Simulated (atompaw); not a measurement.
**Varying the PAW (atompaw) potential for Nd**

Base potential:

neodymium (Nd), PAW, made with atompaw 4.2.0.5 (PBEsol, scalar-relativistic). Core [Kr] 4d10, reference 4f4 5s2 5p6 5d0 6s2 6p0. Waves: 5s (bound): rc 2.50 bohr; 6s (bound): rc 2.80 bohr; 5p (bound): rc 2.50 bohr; 6p (bound, empty): rc 2.80 bohr; 5d (bound, empty): rc 2.80 bohr; 5d channel at 3.9 Ry: rc 2.80 bohr; 4f (bound): rc 1.45 bohr; 4f channel at 0.5 Ry: rc 1.45 bohr. Local part: bessel scheme, radius 2.05 bohr. Core correction: smooth core density matched at 1.65 bohr. Augmentation charge: gaussian compensation charge, radius 2.20 bohr; PAW radius 2.80 bohr; waves and projectors: modrrkj vanderbiltortho.

Cutoffs, loose and tight: the cutoffs (Ry, on a coarse ladder) from which the occupation-weighted sum of valence levels, in a spherical-Bessel basis at the reference potential, stays within 10 and 1 mRy of its value at 400 Ry. They see the waves, projectors and local potential, not the compensation charge or the core. A dash means not determined.

```tsv
change	outcome	cutoff, loose	cutoff, tight	bound ghosts
base	generated	60 Ry	100 Ry	none
wave 4f channel at 0.5 Ry: rc 1.45 bohr becomes 4f channel at -0.18 Ry: rc 1.45 bohr	failed: atompaw: The overlap operator has at least one negative eigenvalue!	–	–	–
wave 4f channel at 0.5 Ry: rc 1.45 bohr becomes 4f channel at -0.12 Ry: rc 1.45 bohr	failed: atompaw: The overlap operator has at least one negative eigenvalue!	–	–	–
wave 4f channel at 0.5 Ry: rc 1.45 bohr becomes 4f channel at 0.02 Ry: rc 1.45 bohr	generated	60 Ry	80 Ry	none
wave 4f channel at 0.5 Ry: rc 1.45 bohr becomes 4f channel at 0.31 Ry: rc 1.45 bohr	generated	60 Ry	80 Ry	none
wave 4f channel at 0.5 Ry: rc 1.45 bohr becomes 4f channel at 0.63 Ry: rc 1.45 bohr	generated	60 Ry	100 Ry	none
wave 4f channel at 0.5 Ry: rc 1.45 bohr becomes 4f channel at 1.09 Ry: rc 1.45 bohr	generated	60 Ry	100 Ry	none
wave 4f channel at 0.5 Ry: rc 1.45 bohr becomes 4f channel at 2.18 Ry: rc 1.45 bohr	generated	60 Ry	100 Ry	none
wave 4f channel at 0.5 Ry: rc 1.45 bohr becomes 4f channel at 3.17 Ry: rc 1.45 bohr	generated	60 Ry	100 Ry	none
wave 4f channel at 0.5 Ry: rc 1.45 bohr becomes 4f channel at 5.1 Ry: rc 1.45 bohr	generated	60 Ry	100 Ry	none
wave 4f channel at 0.5 Ry: rc 1.45 bohr becomes 4f channel at 10.3 Ry: rc 1.45 bohr	generated	60 Ry	100 Ry	none
```

Timing: 11 timed runs behind this (2 unconverged or failed) lasted 11 to 14 s of wall time each (median 13 s), on one thread (processor not recorded).
